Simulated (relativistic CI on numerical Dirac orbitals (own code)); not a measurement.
Radial parameters of Fl26+

Calculated at this level of theory: Dirac-Coulomb-Breit CI, separate exchange-only KLI orbitals for each configuration, model QED (radiative potential, 1s self-energy scaled to tabulated hydrogen-like ionisation energies up to Z = 110 and extrapolated), unscaled Slater integrals (own radial code, finite nucleus).

Slater integrals F^k, G^k are unscaled and averaged over j, outside the closed core [Kr] 4d10 4f14 5p6 5d10; ζ comes from projecting the Hamiltonian with its Breit term on Σ l·s of the shell.

- 5s2 5f8 6s2: F^2(5f,5f) = 170430, F^4(5f,5f) = 115860, F^6(5f,5f) = 87172, ζ(5f) = 19580 cm⁻¹; <r>(5f) = 0.6003, <r^2>(5f) = 0.4098 (bohr units).
- 5s2 5f10: F^2(5f,5f) = 169440, F^4(5f,5f) = 115160, F^6(5f,5f) = 86623, ζ(5f) = 19145 cm⁻¹; <r>(5f) = 0.6042, <r^2>(5f) = 0.4151 (bohr units).
- 5s2 5f9 6s: F^2(5f,5f) = 169920, F^4(5f,5f) = 115500, F^6(5f,5f) = 86888, ζ(5f) = 19362, G^3(5f,6s) = 64641 cm⁻¹; <r>(5f) = 0.6023, <r^2>(5f) = 0.4125, <r>(6s) = 0.7903, <r^2>(6s) = 0.6925 (bohr units).

Averages of the first 7 configurations, taken without configuration mixing, which lowers the lowest level and can move excited configurations by several eV; other configurations of the list can lie among them:

```
 Configuration  Parity  States  Average energy above the lowest level (eV)
   5s2 5f8 6s2    even    3003                                        28.0
      5s2 5f10    even    1001                                        68.9
    5s2 5f9 6s     odd    4004                                        47.0
5s2 5f7 6s2 7s     odd    6864                                       295.0
    5s 5f9 6s2     odd    4004                                       833.4
    5s 5f10 6s    even    4004                                       849.9
      5f10 6s2    even    1001                                      1643.5
```

Timing: the run behind this took 1.7 s of wall time on one thread (processor not recorded).
